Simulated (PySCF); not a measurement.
F₄Se, charge +1, doublet, at a GFN2-xTB geometry (a state made from the parent by changing its charge; the spin is typed, not shown lowest). Base run: M062X/STO-3G run with PySCF.

Input for PySCF:
```python
from pyscf import gto, scf, dft

mol = gto.M(
    atom='''
Se    0.001759    0.000731    0.275805
F     0.733330    1.013486   -0.796471
F     1.483986   -1.077010    0.261507
F    -0.743397   -1.017666   -0.781672
F    -1.480565    1.078430    0.274707
''',
    basis='sto-3g',
    charge=1,
    spin=1,
    verbose=3,
)

mf = dft.UKS(mol)
mf.xc = 'm062x'
mf.kernel()
mf.analyze()
```

Variants of this job, named by their change:

| change | ΔE vs base (eV) | <S^2> | SCF cycles | outcome |
|---|---|---|---|---|
| base | 0.00 | 0.795 | 12 | converged |
| charge = 2; multiplicity = 1 | 17.49 | 0.000 | 12 | converged |
| charge = 1; multiplicity = 6 | - | - | 50 | not converged |
| charge = 0; multiplicity = 1 | -6.22 | 0.000 | 9 | converged |
| charge = 2; multiplicity = 3; reference = restricted open-shell | 18.99 | 2.000 | 20 | converged |
| reference = restricted open-shell | 0.22 | 0.750 | 11 | converged |
| charge = 2; multiplicity = 3 | 18.75 | 2.052 | 20 | converged |
| charge = 1; multiplicity = 4 | - | - | 50 | not converged |
| charge = 3; multiplicity = 2 | - | - | 50 | not converged |
| charge = 1; multiplicity = 6; reference = restricted open-shell | - | - | 50 | not converged |

Open shells are given as the SCF converged; they aren't shown to be the lowest states, and a large step between rows can be another state.

All states are at the same geometry, so the differences are vertical. Another spin state of an ion may lie lower. Anions depend strongly on diffuse functions, and one that lies above the neutral species isn't bound at this level. A row whose <S^2> is well above S(S+1) is a mixture of spin states.
